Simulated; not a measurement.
All-electron atom: Co2+ in [Ar] 3d7 (the NIST ground configuration). Method: scalar-relativistic Kohn-Sham, SCAN, spin-polarised, spherical densities, finite nucleus; open shells are filled with parallel spins first; meta-GGA in the generalised Kohn-Sham scheme; Fermi nuclear charge, rms radius 3.7875 fm; computed with a radial shooting solver on a logarithmic mesh with Libxc functionals.

Unscreened Slater integrals over Kohn-Sham orbitals (cm^-1). They are taken over the spin-up orbitals.

integral,value
"F0(3d,3d)",204080
"F2(3d,3d)",93662
"F4(3d,3d)",58122
"F0(3d,3p)",221530
"F2(3d,3p)",104150
"G1(3d,3p)",129030
"G3(3d,3p)",78043
"F0(3d,3s)",226450
"G2(3d,3s)",97841
"F0(3p,3p)",243770
"F2(3p,3p)",122000
"F0(3p,3s)",249590
"G1(3p,3s)",165480
"F0(3s,3s)",255950

Derived for the open shells (J is the average intra-shell exchange parameter used in DFT+U). 3d: Racah B = F2/49 - 5 F4/441 = 1252 cm^-1, C = 35 F4/441 = 4613 cm^-1, C/B = 3.68, F4/F2 = 0.621, J = (F2 + F4)/14 = 10840 cm^-1.

Cost: the calculation behind this took 0.16 s of wall time on one thread (processor not recorded).
